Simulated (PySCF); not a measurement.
Geometry (Å), atoms numbered from 1 in this order:
```xyz
22

In    0.206   -0.022    0.007
O     0.171    0.108    2.510
C    -1.090   -0.045    3.105
C     0.959    1.111    3.096
H    -1.613   -0.847    2.568
H    -1.686    0.884    3.034
H    -0.992   -0.325    4.170
H     0.468    2.100    3.031
H     1.161    0.882    4.158
H     1.909    1.147    2.548
O     0.200   -0.117   -2.490
C    -1.049    0.031   -3.113
C     1.021   -1.086   -3.085
H    -1.602    0.805   -2.565
H    -1.626   -0.912   -3.088
H    -0.927    0.347   -4.165
H     0.552   -2.087   -3.054
H     1.239   -0.826   -4.136
H     1.961   -1.115   -2.519
H     1.947    0.059    0.018
H    -0.762    1.434   -0.059
H    -0.608   -1.569    0.071
```

PySCF 2.14.0 with density-fitted response routines calculation with KT2/pcSseg-1 (def2-TZVP on In) with gauge-including orbitals and geometry: PBE0-D3(BJ)/def2-SVP; a single conformation, equivalent nuclei averaged, isolated molecule, scalar relativity only through the core potential.

δ = σ(ref) − σ, references computed at the same level: TMS for $^{13}$C, $^{1}$H; H2O for $^{17}$O.

```
                                     atoms   nucleus  count  δ (ppm)
                                    O2/O11  $^{17}$O      2     14.4
                             C3/C4/C12/C13  $^{13}$C      4     61.5
                               H20/H21/H22   $^{1}$H      3        ?
H5/H6/H7/H8/H9/H10/H14/H15/H16/H17/H18/H19   $^{1}$H     12        ?
```

Task: Fill in the missing shifts.

Result: 
- H20/H21/H22: 5.18 ppm, hydrogen on a In bonded to 2 O
- H5/H6/H7/H8/H9/H10/H14/H15/H16/H17/H18/H19: 3.25 ppm, hydrogen on a carbon bonded to O

In is described by an effective core potential, so it has no shielding of its own here; spin–orbit effects on the atoms bonded to it, which can be large, are absent, and the values of these neighbours are rough. Shifts are as computed, not scaled to solution data. Of 1211 compounds with measured shifts, 218 miss one by over three times the rms of a fit or turn the order of signals round; such compounds aren't used in these exercises. Experimental scales use liquid or dissolved standards, which lie at an offset from isolated H2O (liquid H2O: subtract about 36 ppm).

Time and hardware: the KT2/pcSseg-1 In:def2-TZVP NMR shielding run behind this (22 atoms in its input) took 2.8 min of wall time on one thread of AMD EPYC, with a peak memory of 1.1 GiB. The host was shared with other jobs, which can slow a run.
